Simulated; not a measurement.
Consider the ligand exchange at a B–O bond: `CBOC(C)=O` + `[NH2][AlH2]` → `CB[NH][AlH2]` + `CC(=O)O`.

Computed with an electronic-structure code on PBE0-D4/def2-TZVP structures; ΔE is electronic, products minus reactants. CCSD(T)/CBS is the MP2 limit (def2-TZVPP, def2-QZVPP) plus CCSD(T) − MP2 in def2-TZVPP, frozen cores. This one scheme is used for every species. DFT in def2-TZVPP. B3LYP here is the variant with VWN-RPA as its local correlation; programs differ in this. One conformer a species, not always the lowest. Close contacts that the SMILES don't draw, and that count in the energies: H···Al 1.95 Å in `CB[NH][AlH2]`.

| level | ΔE (kJ/mol) | difference from CCSD(T)/CBS |
| --- | --- | --- |
| LDA (SPW92) | -24.5 | -19.8 |
| BLYP-D4 | 0.5 | 5.2 |
| B3LYP-D4 | 0.3 | 5.0 |
| BHLYP-D4 | 4.0 | 8.7 |
| PBE0 | -14.3 | -9.6 |
| r2SCANh | -11.8 | -7.1 |
| BHLYP | 5.8 | 10.5 |
| HF/def2-SVP | 11.9 | 16.6 |
| MP2/def2-SVP | -13.1 | -8.4 |
| CCSD/def2-SVP | -8.3 | -3.6 |
| CCSD(T)/def2-SVP | -11.1 | -6.4 |
| HF/def2-TZVPP | 18.5 | 23.2 |
| MP2/def2-TZVPP | -5.8 | -1.1 |
| HF/def2-QZVPP | 19.0 | 23.7 |
| MP2/CBS(def2) | -6.3 | -1.6 |
| CCSD/CBS(def2) | -1.3 | 3.4 |
| CCSD(T)/CBS | -4.7 | 0 |

Problem. What do rigid-rotor, harmonic-oscillator terms from PBE0-D4/def2-TZVP frequencies (298.15 K, 1 bar) make of the CCSD(T)/CBS value? (Estimate.)

Solution. The calculation gave: ΔZPE = +5.2 kJ/mol, ΔH = -1.8 kJ/mol, ΔS = -6 J/(mol·K), ΔG = -0.2 kJ/mol.

Largest T1 diagnostic among the species: 0.015.

In def2-TZVPP, CCSD(T) changes the Hartree–Fock value by −22.7 kJ/mol (the triples alone add −3.4 kJ/mol) and MP2 changes it by −24.3 kJ/mol. From BLYP to BHLYP (50 % exact exchange), in def2-TZVPP and without D4, ΔE moves by +3.0 kJ/mol. Leaving LDA and LC-ωPBE aside and taking each functional with its dispersion term where it has one, the values, not all of them listed here, spread over 20.7 kJ/mol, from PBE-D4 to BHLYP-D4. LDA lies −8.7 kJ/mol from PBE without D4.

CCSD(T)/CBS has its own doubt, a few kJ/mol and more with outer-core shells, so smaller differences from it don't rank the levels.

Wall times of runs on species here (6 to 13 atoms): BLYP-D4/def2-TZVPP single point (4 runs), 0.9 to 2.6 s each on 2 to 4 threads; PBE-D4/def2-TZVPP single point (4 runs), 1.1 to 3.3 s each on 2 to 4 threads; CCSD(T)/def2-SVP single point (4 runs), 0.87 to 3.7 s each on 2 to 4 threads; MP2/def2-QZVPP single point (3 runs), 8.5 to 28 s each on 2 to 4 threads; CCSD(T)/def2-QZVPP single point, 77 s on 2 threads; CCSD(T)/def2-TZVPP single point (4 runs), 8 s to 6.8 min each on 2 to 4 threads. They ran on Arm Neoverse V2 or Intel Xeon 6975P-C (where recorded). Some hosts were shared, and the program was a development build.
